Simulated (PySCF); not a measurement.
# Electronic absorption of (Me2Al-mu-Me)2

Compound: (Me2Al-mu-Me)2, C6H18Al2.
Geometry (PBE0-D3(BJ)/def2-SVP, Å), atoms numbered from 1 in this order:
```xyz
26
C6H18Al2 angstrom
Al    -0.0236   -1.1393    0.6147
C     -1.6467   -1.9639    1.3415
C      1.7511   -1.9703    0.7343
C      0.0398    0.8077    1.4944
Al     0.0279    1.1421   -0.6199
C     -1.5517    2.2596   -0.9313
C      1.8360    1.6362   -1.2023
C     -0.4879   -0.7638   -1.4406
H     -2.5470   -1.3533    1.1610
H     -1.5714   -2.1215    2.4308
H     -1.8280   -2.9549    0.8915
H      2.5326   -1.3806    0.2268
H      2.0708   -2.0929    1.7836
H      1.7603   -2.9775    0.2838
H     -0.9575    1.0277    1.9049
H      0.6032    0.2611    2.2744
H      0.5970    1.7633    1.4650
H     -1.4375    3.2557   -0.4708
H     -2.4709    1.8118   -0.5186
H     -1.7243    2.4281   -2.0079
H      2.1580    2.5970   -0.7652
H      2.5918    0.8834   -0.9226
H      1.8915    1.7566   -2.2982
H     -0.0533   -0.3096   -2.3512
H     -1.5795   -0.7925   -1.5781
H     -0.1220   -1.8043   -1.5301
```

Computed with PySCF 2.14.0, density-fitted response routines, TDDFT B3LYP/def2-SVPD, vertical, gas phase, core orbitals frozen in the response.

Task: List the vertical singlet excitations with oscillator strengths and describe the spectrum.

Result: 

```tsv
state	E (eV)	ν̃ (cm⁻¹)	f	main configurations (H = HOMO, L = LUMO)
S1	6.26	50460	0.0005	H→L (94%)
S2	6.31	50860	0.104	H-1→L (93%)
S3	6.88	55520	0.0093	H→L+1 (90%)
S4	6.92	55780	0.0010	H-2→L (94%)
S5	6.92	55830	0.0002	H-1→L+1 (92%)
S6	7.02	56620	0.0001	H→L+2 (97%)
S7	7.04	56790	0.065	H-3→L (85%), H-1→L+2 (14%)
S8	7.06	56910	0.011	H-1→L+2 (83%), H-3→L (14%)
S9	7.31	58930	0.118	H→L+3 (46%), H-4→L (28%), H-2→L+1 (20%)
S10	7.49	60410	0.012	H→L+3 (44%), H-2→L+1 (37%), H-4→L (14%)
S11	7.51	60550	0.0008	H-1→L+3 (90%)
S12	7.62	61460	0.0043	H→L+4 (60%), H-2→L+1 (20%), H-4→L (17%)
S13	7.67	61850	0.0000	H-3→L+1 (98%)
S14	7.71	62160	0.0072	H-1→L+4 (87%)
```

Triplets (Tamm–Dancoff): T1 6.13 eV, H→L (90%); T2 6.17 eV, H-1→L (88%), H→L+1 (9%); T3 6.78 eV, H-2→L (86%); T4 6.85 eV, H→L+1 (86%), H-1→L (10%).

The lowest singlet comes at 198 nm (604 kJ/mol) in the vacuum ultraviolet; it is very weak; its leading configuration is HOMO→LUMO (94%). The most intense listed level is S9 at 7.31 eV (170 nm, f = 0.118), 1.05 eV above S1. S4/S5 lie within about 0.01 eV of each other. Löwdin shares by element: HOMO carbon 58% or more (atoms not listed hold the other 42%); LUMO aluminium 44% (atoms not listed hold the other 56%). Of the 14 states listed, 5 reach f = 0.01 and 3 stay under 0.0005. Orbital energies (eV): HOMO-3 -8.13, HOMO-2 -7.99, HOMO-1 -7.36, HOMO -7.32, LUMO -0.32, LUMO+1 0.23, LUMO+2 0.52. The oscillator strengths of these states sum to 0.334; summed over the whole spectrum of an exact calculation they would give the number of electrons, 80 (Thomas–Reiche–Kuhn). No computed singlet lies in the visible range (380 to 750 nm); the lowest, at 198 nm, stands 2.99 eV above its violet end (3.26 eV). Orbitals of the list HOMO-3 to LUMO+2 that lie within 0.01 eV of each other are written together with a slash and their weights summed (≥ marks a lower bound); for degenerate orbitals outside that list single weights are arbitrary. Only the lowest 15 singlets were computed, as vertical energies without vibronic structure. The highest level found (7.72 eV, f 0.020 so far) is left out, since the window may have cut off a degenerate partner.

Hardware: 2 threads, Intel Xeon Platinum 8488C (x86_64), no GPU (shared host). Cost: 73 s wall, 2.7 min CPU (with the writing of density and orbital grids), 1.9 GiB resident at most.
